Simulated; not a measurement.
Born–Oppenheimer molecular dynamics of ClH5N2Si (9 atoms, charge 0, multiplicity 1). It starts from a relaxed structure.

Computed with RKS PBE-D4/def2-SVP.

```yaml
ensemble: NVT, Nosé–Hoover chain
time_step: 1 fs
steps_asked: 150
set_temperature: 2000 K
thermostat: time constant 100 fs, chain length 3 (defaults)
temperature_schedule: 37 steps to 2000 K, then 113 steps to 500 K
seed: 55650
```

Frames 5 fs apart, positions in Å, forces in eV/Å.

Velocities at 50.0 fs (Å/ps):

```
Si 4.59 -0.99 4.32
H 2.36 14.32 8.30
Cl -1.82 -0.05 -0.22
N -11.66 -6.40 2.11
H 47.51 68.04 -41.50
H 57.82 -31.73 -10.63
N -0.91 6.71 -7.12
H -27.45 -18.31 5.54
H 30.30 -7.29 -4.80
```

```xyz
9
Properties=species:S:1:pos:R:3:forces:R:3 time_fs=50.0 energy_less_start_eV=0.837 T=1188
Si -0.237 0.125 -0.095 1.58 -2.36 -0.08
H -0.622 0.223 1.319 0.14 -0.08 0.61
Cl 1.887 -0.030 -0.507 -0.16 0.70 0.24
N -0.910 1.560 -0.696 0.33 1.75 1.62
H -0.579 2.162 0.150 -0.98 -0.46 -1.61
H -0.519 2.023 -1.510 0.12 0.08 -0.61
N -0.632 -1.486 -0.579 -0.66 -2.64 0.62
H -0.649 -2.278 0.182 -0.13 2.12 -1.48
H -0.262 -1.969 -1.434 -0.24 0.88 0.70
9
Properties=species:S:1:pos:R:3:forces:R:3 time_fs=55.0 energy_less_start_eV=0.883 T=1168
Si -0.208 0.111 -0.071 0.40 -0.98 1.32
H -0.584 0.270 1.402 0.39 -0.42 -0.28
Cl 1.878 -0.028 -0.508 0.06 0.67 0.14
N -0.956 1.554 -0.684 2.40 1.63 -2.26
H -0.491 2.364 -0.207 -0.82 -0.43 0.95
H -0.320 1.791 -1.534 -1.59 -0.80 0.15
N -0.642 -1.474 -0.611 -0.59 2.56 -1.51
H -0.800 -2.145 0.060 -0.79 -2.05 2.34
H -0.146 -1.897 -1.370 0.54 -0.17 -0.85
9
Properties=species:S:1:pos:R:3:forces:R:3 time_fs=60.0 energy_less_start_eV=0.906 T=1177
Si -0.176 0.089 -0.037 -0.67 0.83 1.43
H -0.460 0.225 1.444 0.25 -0.34 -0.11
Cl 1.869 -0.021 -0.507 0.44 0.49 -0.01
N -0.967 1.569 -0.702 1.62 -0.98 -0.69
H -0.573 2.501 -0.419 -0.23 -0.83 0.32
H -0.423 1.404 -1.579 -0.80 0.81 -0.75
N -0.663 -1.447 -0.654 -0.74 -1.33 1.00
H -1.053 -2.140 0.118 1.13 1.49 -2.33
H 0.024 -1.813 -1.368 -1.01 -0.14 1.14
9
Properties=species:S:1:pos:R:3:forces:R:3 time_fs=65.0 energy_less_start_eV=0.803 T=1333
Si -0.148 0.074 0.009 -0.99 1.64 -0.45
H -0.279 0.103 1.475 -0.10 0.06 0.48
Cl 1.863 -0.011 -0.507 0.77 0.23 -0.07
N -0.952 1.563 -0.737 0.78 -3.93 -0.67
H -0.679 2.518 -0.517 0.49 0.15 -0.24
H -0.738 1.202 -1.732 -0.62 1.72 1.03
N -0.695 -1.423 -0.689 0.89 3.84 -1.53
H -1.173 -2.008 -0.112 -1.92 -2.67 2.07
H 0.055 -1.802 -1.222 0.70 -1.04 -0.63
9
Properties=species:S:1:pos:R:3:forces:R:3 time_fs=70.0 energy_less_start_eV=0.628 T=1567
Si -0.128 0.071 0.053 -1.05 1.21 -1.05
H -0.115 -0.005 1.579 -0.30 0.48 -0.49
Cl 1.862 0.000 -0.506 0.93 0.10 -0.03
N -0.921 1.500 -0.777 0.53 -0.60 0.98
H -0.705 2.521 -0.662 0.00 -1.20 0.19
H -1.206 1.330 -1.755 0.14 -0.19 0.41
N -0.725 -1.370 -0.732 -0.61 -2.85 0.60
H -1.420 -2.092 -0.241 1.74 2.11 -1.15
H 0.103 -1.950 -1.095 -1.38 0.92 0.55
9
Properties=species:S:1:pos:R:3:forces:R:3 time_fs=75.0 energy_less_start_eV=0.827 T=1399
Si -0.117 0.078 0.087 -1.30 -0.02 -2.24
H -0.018 -0.009 1.596 -0.37 0.47 -0.24
Cl 1.867 0.013 -0.506 0.69 0.07 0.08
N -0.887 1.415 -0.809 -1.17 -0.75 -0.51
H -0.685 2.391 -0.743 0.71 1.03 0.78
H -1.595 1.428 -1.617 1.21 -1.17 1.50
N -0.760 -1.340 -0.770 1.82 2.72 -0.19
H -1.489 -1.902 -0.499 -3.04 -1.50 1.27
H -0.020 -1.986 -0.915 1.45 -0.85 -0.47
9
Properties=species:S:1:pos:R:3:forces:R:3 time_fs=80.0 energy_less_start_eV=0.787 T=1482
Si -0.116 0.086 0.104 -0.69 -0.92 -2.37
H -0.006 0.097 1.572 -0.25 0.17 0.53
Cl 1.876 0.027 -0.506 0.33 0.05 0.17
N -0.860 1.325 -0.842 0.37 2.35 0.78
H -0.549 2.329 -0.678 -0.64 -1.29 -0.23
H -1.830 1.295 -1.196 0.46 -0.18 0.22
N -0.784 -1.298 -0.805 -0.82 -2.28 1.18
H -1.791 -1.752 -0.623 2.74 1.17 -0.20
H -0.032 -2.070 -0.785 -1.50 0.94 -0.08
9
Properties=species:S:1:pos:R:3:forces:R:3 time_fs=85.0 energy_less_start_eV=1.023 T=1269
Si -0.121 0.085 0.102 0.92 -1.93 -0.85
H -0.057 0.242 1.628 -0.22 -0.22 -0.46
Cl 1.889 0.041 -0.504 0.04 -0.03 0.36
N -0.837 1.260 -0.864 -2.50 0.02 -0.19
H -0.502 2.163 -0.621 -0.23 1.90 0.23
H -1.899 1.118 -0.753 1.61 0.94 -0.41
N -0.811 -1.276 -0.821 2.71 2.11 0.94
H -1.760 -1.436 -0.753 -2.94 -0.84 0.27
H -0.247 -2.073 -0.682 0.61 -1.95 0.12
9
Properties=species:S:1:pos:R:3:forces:R:3 time_fs=90.0 energy_less_start_eV=1.326 T=970
Si -0.117 0.069 0.092 2.30 -1.72 -0.10
H -0.159 0.342 1.601 -0.05 -0.39 -0.38
Cl 1.901 0.055 -0.500 -0.05 -0.14 0.49
N -0.842 1.214 -0.888 -1.28 3.98 0.65
H -0.560 2.199 -0.566 -0.28 -1.09 -0.65
H -1.732 1.123 -0.343 -0.66 0.59 -0.84
N -0.816 -1.244 -0.820 -1.75 -3.19 1.20
H -1.924 -1.236 -0.841 2.60 -0.13 0.06
H -0.498 -2.266 -0.582 -0.82 2.08 -0.41
9
Properties=species:S:1:pos:R:3:forces:R:3 time_fs=95.0 energy_less_start_eV=1.321 T=1008
Si -0.096 0.038 0.078 1.37 -0.50 -1.58
H -0.275 0.355 1.505 0.16 -0.32 0.69
Cl 1.914 0.068 -0.492 0.07 -0.14 0.52
N -0.872 1.222 -0.901 -2.82 0.81 1.77
H -0.642 2.155 -0.621 1.22 1.63 -0.23
H -1.689 1.250 -0.160 0.18 -0.20 -1.73
N -0.834 -1.250 -0.798 1.38 0.01 0.53
H -1.781 -1.037 -0.945 -2.10 0.84 -0.72
H -0.864 -2.195 -0.533 0.54 -2.14 0.75
9
Properties=species:S:1:pos:R:3:forces:R:3 time_fs=100.0 energy_less_start_eV=1.018 T=1379
Si -0.063 0.003 0.054 -0.56 1.10 -0.68
H -0.349 0.287 1.525 0.53 -0.42 -0.12
Cl 1.928 0.081 -0.481 0.32 -0.05 0.34
N -0.936 1.258 -0.890 1.76 2.15 0.48
H -0.519 2.257 -0.781 -0.35 -1.79 -0.45
H -1.716 1.371 -0.261 -1.44 0.24 0.46
N -0.852 -1.273 -0.766 -3.37 -1.76 -0.12
H -1.783 -0.774 -1.128 2.31 -1.43 0.59
H -1.134 -2.258 -0.409 0.80 1.95 -0.50
9
Properties=species:S:1:pos:R:3:forces:R:3 time_fs=105.0 energy_less_start_eV=0.874 T=1592
Si -0.034 -0.025 0.022 -2.60 1.27 -0.13
H -0.304 0.122 1.530 0.59 -0.27 -0.42
Cl 1.944 0.094 -0.468 0.57 0.11 -0.02
N -0.987 1.321 -0.864 -0.53 -2.13 1.65
H -0.415 2.127 -1.030 0.15 1.23 -0.08
H -1.923 1.519 -0.363 1.87 0.08 -0.81
N -0.907 -1.318 -0.734 2.62 1.55 0.26
H -1.458 -0.711 -1.292 -1.56 0.17 -1.38
H -1.288 -2.107 -0.317 -1.10 -2.01 0.93
```

Of the whole run (150 fs, mean temperature of the second half 1323 K): The conserved energy stayed within 3.6 meV per atom of its start (net change 0.8 meV per atom), so there is no drift, though single steps change it by up to 27 meV in the whole system, a sign of fast motions only just resolved. The schedule's set-point averaged 998 K over the second half and the system 1323 K, so it lags behind the ramp. A run of 0.15 ps of so small a system gives no equilibrium averages.

Time of the run: 5.9 min on 1 thread of AMD EPYC 7B13 (Zen 3), on a shared host, peak memory 0.14 GiB.
